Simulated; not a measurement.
## Molecular dynamics of BBrClH₃O

Input:

```yaml
crystal:
  periodic: [false, false, false]
  atoms:
    - { symbol: B, position_ang: [-0.058046, 0.004265, 0.090961] }
    - { symbol: O, position_ang: [-0.13753, 0.032344, 1.55259] }
    - { symbol: H, position_ang: [-0.982865, -0.244098, 1.899518] }
    - { symbol: H, position_ang: [1.011278, 0.106726, -0.387919] }
    - { symbol: Cl, position_ang: [-1.447425, -0.662786, -0.724435] }
    - { symbol: Br, position_ang: [-0.249816, 2.705762, 0.704319] }
    - { symbol: H, position_ang: [-0.065694, 1.088087, 1.669765] }
basis:
  gaussian: { orbitals: def2-SVP }
hamiltonian:
  xc: hf
md:
  timestep: 0.5
  n_steps: 200
  ensemble: nve
  temperature: 100.0
  initial_velocities: maxwell_boltzmann
  seed: 3000
```

Launched with:

```bash
$ dft run input.yaml --threads 1 --pin off --max-ram 2048MiB --backend cpu --events-out ev --progress --plain --runs-dir out
```

It starts at the highest image of a converged band. Of that band: Neighbouring images differ by up to 1.2 eV, so the band resolves the path poorly. A vibrational analysis at the climbing image gives one clearly imaginary mode, 467i cm⁻¹: a first-order saddle point.

Output, in part (one step line in 3, the closing report, with atoms numbered from 0):

```
md step     0: t =     0.00 fs  T =   100.0 K  F+E_penalty+E_count = -85245.60022824 eV  E_kin = 0.064630 eV  conserved = -85245.53559824 eV  (35 SCF iters)
md step     3: t =     1.50 fs  T =    77.8 K  F+E_penalty+E_count = -85245.58564342 eV  E_kin = 0.050273 eV  conserved = -85245.53537020 eV  (35 SCF iters)
md step     6: t =     3.00 fs  T =    49.6 K  F+E_penalty+E_count = -85245.56730659 eV  E_kin = 0.032052 eV  conserved = -85245.53525506 eV  (28 SCF iters)
md step     9: t =     4.50 fs  T =    39.0 K  F+E_penalty+E_count = -85245.56058380 eV  E_kin = 0.025231 eV  conserved = -85245.53535286 eV  (34 SCF iters)
md step    12: t =     6.00 fs  T =    34.7 K  F+E_penalty+E_count = -85245.55769060 eV  E_kin = 0.022416 eV  conserved = -85245.53527468 eV  (34 SCF iters)
md step    15: t =     7.50 fs  T =    42.6 K  F+E_penalty+E_count = -85245.56293265 eV  E_kin = 0.027529 eV  conserved = -85245.53540354 eV  (35 SCF iters)
md step    18: t =     9.00 fs  T =    43.1 K  F+E_penalty+E_count = -85245.56321309 eV  E_kin = 0.027841 eV  conserved = -85245.53537242 eV  (35 SCF iters)
md step    21: t =    10.50 fs  T =    39.3 K  F+E_penalty+E_count = -85245.56064161 eV  E_kin = 0.025368 eV  conserved = -85245.53527321 eV  (36 SCF iters)
md step    24: t =    12.00 fs  T =    46.0 K  F+E_penalty+E_count = -85245.56512703 eV  E_kin = 0.029740 eV  conserved = -85245.53538732 eV  (28 SCF iters)
md step    27: t =    13.50 fs  T =    48.9 K  F+E_penalty+E_count = -85245.56688770 eV  E_kin = 0.031605 eV  conserved = -85245.53528316 eV  (28 SCF iters)
md step    30: t =    15.00 fs  T =    62.8 K  F+E_penalty+E_count = -85245.57593262 eV  E_kin = 0.040614 eV  conserved = -85245.53531887 eV  (36 SCF iters)
md step    33: t =    16.50 fs  T =    78.6 K  F+E_penalty+E_count = -85245.58631919 eV  E_kin = 0.050772 eV  conserved = -85245.53554733 eV  (35 SCF iters)
md step    36: t =    18.00 fs  T =    60.4 K  F+E_penalty+E_count = -85245.57441009 eV  E_kin = 0.039013 eV  conserved = -85245.53539664 eV  (34 SCF iters)
md step    39: t =    19.50 fs  T =    33.5 K  F+E_penalty+E_count = -85245.55696001 eV  E_kin = 0.021678 eV  conserved = -85245.53528231 eV  (34 SCF iters)
md step    42: t =    21.00 fs  T =    23.7 K  F+E_penalty+E_count = -85245.55057708 eV  E_kin = 0.015290 eV  conserved = -85245.53528674 eV  (26 SCF iters)
md step    45: t =    22.50 fs  T =    33.8 K  F+E_penalty+E_count = -85245.55710767 eV  E_kin = 0.021817 eV  conserved = -85245.53529104 eV  (37 SCF iters)
md step    48: t =    24.00 fs  T =    55.9 K  F+E_penalty+E_count = -85245.57163760 eV  E_kin = 0.036141 eV  conserved = -85245.53549676 eV  (34 SCF iters)
md step    51: t =    25.50 fs  T =    55.9 K  F+E_penalty+E_count = -85245.57151083 eV  E_kin = 0.036119 eV  conserved = -85245.53539157 eV  (35 SCF iters)
md step    54: t =    27.00 fs  T =    47.1 K  F+E_penalty+E_count = -85245.56574301 eV  E_kin = 0.030471 eV  conserved = -85245.53527226 eV  (35 SCF iters)
md step    57: t =    28.50 fs  T =    49.1 K  F+E_penalty+E_count = -85245.56712322 eV  E_kin = 0.031724 eV  conserved = -85245.53539873 eV  (35 SCF iters)
md step    60: t =    30.00 fs  T =    46.2 K  F+E_penalty+E_count = -85245.56510191 eV  E_kin = 0.029837 eV  conserved = -85245.53526520 eV  (27 SCF iters)
md step    63: t =    31.50 fs  T =    57.7 K  F+E_penalty+E_count = -85245.57259706 eV  E_kin = 0.037292 eV  conserved = -85245.53530534 eV  (28 SCF iters)
md step    66: t =    33.00 fs  T =    75.6 K  F+E_penalty+E_count = -85245.58431541 eV  E_kin = 0.048838 eV  conserved = -85245.53547731 eV  (34 SCF iters)
md step    69: t =    34.50 fs  T =    72.7 K  F+E_penalty+E_count = -85245.58228231 eV  E_kin = 0.046981 eV  conserved = -85245.53530126 eV  (35 SCF iters)
md step    72: t =    36.00 fs  T =    75.1 K  F+E_penalty+E_count = -85245.58384203 eV  E_kin = 0.048548 eV  conserved = -85245.53529368 eV  (34 SCF iters)
md step    75: t =    37.50 fs  T =    88.6 K  F+E_penalty+E_count = -85245.59255666 eV  E_kin = 0.057268 eV  conserved = -85245.53528840 eV  (35 SCF iters)
md step    78: t =    39.00 fs  T =   119.6 K  F+E_penalty+E_count = -85245.61242627 eV  E_kin = 0.077323 eV  conserved = -85245.53510359 eV  (35 SCF iters)
md step    81: t =    40.50 fs  T =   198.9 K  F+E_penalty+E_count = -85245.66366930 eV  E_kin = 0.128581 eV  conserved = -85245.53508853 eV  (34 SCF iters)
md step    84: t =    42.00 fs  T =   343.1 K  F+E_penalty+E_count = -85245.75657605 eV  E_kin = 0.221753 eV  conserved = -85245.53482351 eV  (34 SCF iters)
md step    87: t =    43.50 fs  T =   593.4 K  F+E_penalty+E_count = -85245.91914774 eV  E_kin = 0.383537 eV  conserved = -85245.53561118 eV  (33 SCF iters)
md step    90: t =    45.00 fs  T =   800.5 K  F+E_penalty+E_count = -85246.05546751 eV  E_kin = 0.517392 eV  conserved = -85245.53807601 eV  (33 SCF iters)
md step    93: t =    46.50 fs  T =   701.6 K  F+E_penalty+E_count = -85245.98823851 eV  E_kin = 0.453424 eV  conserved = -85245.53481431 eV  (33 SCF iters)
md step    96: t =    48.00 fs  T =   895.7 K  F+E_penalty+E_count = -85246.11380906 eV  E_kin = 0.578870 eV  conserved = -85245.53493858 eV  (34 SCF iters)
md step    99: t =    49.50 fs  T =  1330.1 K  F+E_penalty+E_count = -85246.39908839 eV  E_kin = 0.859645 eV  conserved = -85245.53944371 eV  (33 SCF iters)
md step   102: t =    51.00 fs  T =  1244.4 K  F+E_penalty+E_count = -85246.34108068 eV  E_kin = 0.804254 eV  conserved = -85245.53682653 eV  (35 SCF iters)
md step   105: t =    52.50 fs  T =   994.4 K  F+E_penalty+E_count = -85246.17743682 eV  E_kin = 0.642668 eV  conserved = -85245.53476868 eV  (35 SCF iters)
md step   108: t =    54.00 fs  T =  1017.5 K  F+E_penalty+E_count = -85246.19210135 eV  E_kin = 0.657596 eV  conserved = -85245.53450559 eV  (35 SCF iters)
md step   111: t =    55.50 fs  T =  1371.4 K  F+E_penalty+E_count = -85246.42246183 eV  E_kin = 0.886324 eV  conserved = -85245.53613825 eV  (34 SCF iters)
md step   114: t =    57.00 fs  T =  1704.4 K  F+E_penalty+E_count = -85246.64007352 eV  E_kin = 1.101537 eV  conserved = -85245.53853626 eV  (33 SCF iters)
md step   117: t =    58.50 fs  T =  1640.0 K  F+E_penalty+E_count = -85246.59526553 eV  E_kin = 1.059942 eV  conserved = -85245.53532391 eV  (33 SCF iters)
md step   120: t =    60.00 fs  T =  1688.9 K  F+E_penalty+E_count = -85246.62632368 eV  E_kin = 1.091518 eV  conserved = -85245.53480583 eV  (33 SCF iters)
md step   123: t =    61.50 fs  T =  1916.7 K  F+E_penalty+E_count = -85246.77731332 eV  E_kin = 1.238789 eV  conserved = -85245.53852405 eV  (33 SCF iters)
md step   126: t =    63.00 fs  T =  1746.0 K  F+E_penalty+E_count = -85246.66498064 eV  E_kin = 1.128416 eV  conserved = -85245.53656508 eV  (37 SCF iters)
md step   129: t =    64.50 fs  T =  1446.2 K  F+E_penalty+E_count = -85246.46953636 eV  E_kin = 0.934651 eV  conserved = -85245.53488567 eV  (39 SCF iters)
md step   132: t =    66.00 fs  T =  1380.3 K  F+E_penalty+E_count = -85246.42656486 eV  E_kin = 0.892082 eV  conserved = -85245.53448304 eV  (39 SCF iters)
md step   135: t =    67.50 fs  T =  1628.3 K  F+E_penalty+E_count = -85246.58808007 eV  E_kin = 1.052353 eV  conserved = -85245.53572658 eV  (37 SCF iters)
md step   138: t =    69.00 fs  T =  1914.2 K  F+E_penalty+E_count = -85246.77539394 eV  E_kin = 1.237175 eV  conserved = -85245.53821857 eV  (37 SCF iters)
md step   141: t =    70.50 fs  T =  1824.6 K  F+E_penalty+E_count = -85246.71552995 eV  E_kin = 1.179244 eV  conserved = -85245.53628570 eV  (37 SCF iters)
md step   144: t =    72.00 fs  T =  1743.2 K  F+E_penalty+E_count = -85246.66041898 eV  E_kin = 1.126662 eV  conserved = -85245.53375701 eV  (36 SCF iters)
md step   147: t =    73.50 fs  T =  2006.2 K  F+E_penalty+E_count = -85246.83490522 eV  E_kin = 1.296584 eV  conserved = -85245.53832102 eV  (36 SCF iters)
md step   150: t =    75.00 fs  T =  1939.4 K  F+E_penalty+E_count = -85246.79065997 eV  E_kin = 1.253429 eV  conserved = -85245.53723066 eV  (37 SCF iters)
md step   153: t =    76.50 fs  T =  1629.9 K  F+E_penalty+E_count = -85246.58848772 eV  E_kin = 1.053382 eV  conserved = -85245.53510602 eV  (38 SCF iters)
md step   156: t =    78.00 fs  T =  1502.9 K  F+E_penalty+E_count = -85246.50562766 eV  E_kin = 0.971293 eV  conserved = -85245.53433512 eV  (38 SCF iters)
md step   159: t =    79.50 fs  T =  1723.2 K  F+E_penalty+E_count = -85246.64903581 eV  E_kin = 1.113715 eV  conserved = -85245.53532115 eV  (37 SCF iters)
md step   162: t =    81.00 fs  T =  2067.7 K  F+E_penalty+E_count = -85246.87427403 eV  E_kin = 1.336344 eV  conserved = -85245.53792969 eV  (37 SCF iters)
md step   165: t =    82.50 fs  T =  2063.9 K  F+E_penalty+E_count = -85246.87129471 eV  E_kin = 1.333882 eV  conserved = -85245.53741244 eV  (37 SCF iters)
md step   168: t =    84.00 fs  T =  1889.3 K  F+E_penalty+E_count = -85246.75462132 eV  E_kin = 1.221057 eV  conserved = -85245.53356456 eV  (37 SCF iters)
md step   171: t =    85.50 fs  T =  2075.8 K  F+E_penalty+E_count = -85246.87926389 eV  E_kin = 1.341580 eV  conserved = -85245.53768402 eV  (33 SCF iters)
md step   174: t =    87.00 fs  T =  2049.9 K  F+E_penalty+E_count = -85246.86232633 eV  E_kin = 1.324823 eV  conserved = -85245.53750297 eV  (35 SCF iters)
md step   177: t =    88.50 fs  T =  1734.0 K  F+E_penalty+E_count = -85246.65597636 eV  E_kin = 1.120676 eV  conserved = -85245.53530054 eV  (34 SCF iters)
md step   180: t =    90.00 fs  T =  1545.2 K  F+E_penalty+E_count = -85246.53294860 eV  E_kin = 0.998645 eV  conserved = -85245.53430331 eV  (35 SCF iters)
md step   183: t =    91.50 fs  T =  1696.7 K  F+E_penalty+E_count = -85246.63156357 eV  E_kin = 1.096584 eV  conserved = -85245.53497911 eV  (35 SCF iters)
md step   186: t =    93.00 fs  T =  2035.0 K  F+E_penalty+E_count = -85246.85256054 eV  E_kin = 1.315249 eV  conserved = -85245.53731167 eV  (34 SCF iters)
md step   189: t =    94.50 fs  T =  2119.0 K  F+E_penalty+E_count = -85246.90739691 eV  E_kin = 1.369520 eV  conserved = -85245.53787719 eV  (34 SCF iters)
md step   192: t =    96.00 fs  T =  1944.5 K  F+E_penalty+E_count = -85246.79050496 eV  E_kin = 1.256741 eV  conserved = -85245.53376364 eV  (34 SCF iters)
md step   195: t =    97.50 fs  T =  2107.4 K  F+E_penalty+E_count = -85246.89887785 eV  E_kin = 1.361999 eV  conserved = -85245.53687912 eV  (34 SCF iters)
md step   198: t =    99.00 fs  T =  2185.1 K  F+E_penalty+E_count = -85246.95022762 eV  E_kin = 1.412215 eV  conserved = -85245.53801294 eV  (35 SCF iters)
md step   200: t =   100.00 fs  T =  2016.8 K  F+E_penalty+E_count = -85246.83992012 eV  E_kin = 1.303484 eV  conserved = -85245.53643614 eV  (36 SCF iters)
Total energy: -85246.83992012 eV, -3132.7635846808 hartree
Atom 0 at    -0.023413    -0.805824     0.256172 Å, force     0.721012     0.181361    -3.336104 eV/Å
Atom 1 at    -0.059234    -0.857463     1.539819 Å, force    -0.905573    -0.066878     2.366766 eV/Å
Atom 2 at    -0.940232    -0.855060     1.906637 Å, force     0.431304    -0.035214     0.031353 eV/Å
Atom 3 at     1.011966    -0.781974    -0.365634 Å, force    -0.211605    -0.063049     0.476032 eV/Å
Atom 4 at    -1.482798    -0.746760    -0.797274 Å, force    -0.043028    -0.059748     0.437396 eV/Å
Atom 5 at    -0.255263     3.008846     0.736805 Å, force     0.301708     1.897745    -0.909898 eV/Å
Atom 6 at    -0.047351     4.326164     0.057823 Å, force    -0.293818    -1.854216     0.934455 eV/Å
Dipole moment:    -0.083044     0.231993     0.188772 e Å
```

The run went to its last step. The conserved energy stayed within 0.55 meV per atom of its start (net change -0.12 meV per atom), so the integration is sound. The kinetic energy rose, since the run started high on the potential surface and went downhill. It ends in pieces (BClH2O + BrH), so much of that is their flight and rotation, not heat. A run of 0.1 ps of so small a system gives no equilibrium averages. The orbitals stay closed-shell, which can raise the energy where a bond breaks towards radicals; this wasn't checked here.

Between its relaxed ends the band would form B1–Br6, O2–H7 and break Br6–H7. These pairs go: B1–Br6 2.78 → 3.85 Å, O2–H7 1.06 → 5.39 Å, Br6–H7 1.89 → 1.50 Å. In the last frame they stand as before the step (other bonds may differ from the relaxed reactants and products). It ends as BClH2O + BrH. Pairs count as bonded within 1.25 times the sum of covalent radii (0.12 Å more for H–H).

Last frame:

```xyz
7
Properties=species:S:1:pos:R:3
B -0.023 -0.806 0.256
O -0.059 -0.858 1.540
H -0.940 -0.855 1.907
H 1.012 -0.782 -0.366
Cl -1.483 -0.747 -0.797
Br -0.255 3.009 0.737
H -0.047 4.326 0.058
```

The run took 6.6 min on 1 thread of Arm Neoverse V1, with other jobs on the host, peak memory 0.18 GiB.
